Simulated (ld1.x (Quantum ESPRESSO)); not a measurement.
Pseudopotential generation for Ta: PAW, PBE, fully relativistic.

```json
{
  "Element": "tantalum",
  "Generator": "ld1.x (Quantum ESPRESSO) 7.5",
  "Type": "PAW",
  "Functional": "PBE",
  "Relativity": "fully relativistic",
  "Frozen core": "[Kr] 4d10 4f14",
  "Valence charge": "13",
  "Reference configuration": "5s2 5p6 5d3 6s1.75 6p0.25",
  "Partial waves": "5s (bound): rcut 1.55, rcutus 1.70 bohr; 6s (bound): rcut 1.55, rcutus 1.70 bohr; 5p (bound): rcut 1.75, rcutus 2.20 bohr; 6p (bound): rcut 1.75, rcutus 2.20 bohr; 5d (bound): rcut 1.85, rcutus 2.30 bohr; 5d channel at 2.15 Ry: rcut 1.85, rcutus 2.30 bohr; 5f channel at 0.15 Ry: rcut 1.50, rcutus 1.90 bohr",
  "Local potential": "all-electron potential smoothed inside 2.00 bohr (lloc = -2)",
  "Core correction": "a·sin(br)/r model core, default radius (ld1.x builds one for every PAW set, though the input has nlcc=.false.)",
  "Augmentation charge": "PSQ, inside the norm-conserving radii"
}
```

Open shells are filled in proportion to 2j + 1 (rel_dist='average').

Task: Is a potential produced?

Result: No. ld1.x (Quantum ESPRESSO) 7.5 stopped with "new_paw_hamiltonian: negative rho": the spherical valence density built from the smooth waves and the augmentation charge turned negative at some radius.

Time and hardware: the run behind this lasted 0.27 s of wall time on one thread (processor not recorded).
